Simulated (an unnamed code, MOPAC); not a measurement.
Gas-phase reaction in SMILES: C[Si](C)([PH])P → C[Si]([CH2])(P)P

Wanted: isomerisation energy (enthalpy at 298 K), in kcal/mol. Terms: PM7 with its own dispersion and hydrogen-bond terms; valence correlation only; UHF or UKS for open shells; non-relativistic; no spin-orbit coupling; 6-31G* and kin with 6d, 5d where marked; no dispersion term unless named. CBS marks a two-point X^-3 extrapolation of the correlation energy; Hartree-Fock from the larger set. Ab initio and DFT rows: single points at B3LYP-D3(BJ) geometries (unnamed code), with unscaled harmonic terms from B3LYP/6-31G* (unnamed code) at its own minima. Semi-empirical rows: MOPAC heats of formation at their own minima for 298 K.

| species | coefficient | E at MP2/6-31G* (unnamed code), Eh | E at wB97M-V/def2-TZVPD (unnamed code), Eh | H(298 K) - E, kcal/mol | heat of formation at PM7 (MOPAC), kcal/mol |
|---|---|---|---|---|---|
| C[Si](C)([PH])P | -1 | -1051.87619 | -1053.76361 | 70.53 | -117.65 |
| [CH2][Si](C)(P)P | +1 | -1051.83442 | -1053.72967 | 68.05 | -117.74 |

Coupled cluster (unnamed code) is a level with limits of its own, used here on species with T1 under 0.025 (0.045 for open shells) and stable references: CCSD(T)/CBS(cc-pV(T+d)Z,cc-pV(Q+d)Z). Value to compare with, CCSD(T)/CBS(cc-pV(T+d)Z,cc-pV(Q+d)Z) (unnamed code): 19.0 kcal/mol. 1 Eh = 627.5095 kcal/mol.

Problem. Compute it at each level from the table, and compare with CCSD(T)/CBS(cc-pV(T+d)Z,cc-pV(Q+d)Z) (unnamed code).

Solution. 
- MP2/6-31G*: the sum of coefficient times E is 0.04177 Eh, or 26.21 kcal/mol; the thermal terms add -2.48. Result: 23.7 kcal/mol. Its difference against CCSD(T)/CBS(cc-pV(T+d)Z,cc-pV(Q+d)Z) (unnamed code) is 4.7 kcal/mol.
- wB97M-V/def2-TZVPD: the sum of coefficient times E is 0.03394 Eh, or 21.30 kcal/mol; the thermal terms add -2.48. Result: 18.8 kcal/mol. Its difference against CCSD(T)/CBS(cc-pV(T+d)Z,cc-pV(Q+d)Z) (unnamed code) is -0.2 kcal/mol.
- PM7: the sum of coefficient times heat of formation is -0.09 kcal/mol; it needs no thermal term. Its difference against CCSD(T)/CBS(cc-pV(T+d)Z,cc-pV(Q+d)Z) (unnamed code) is -19.1 kcal/mol.
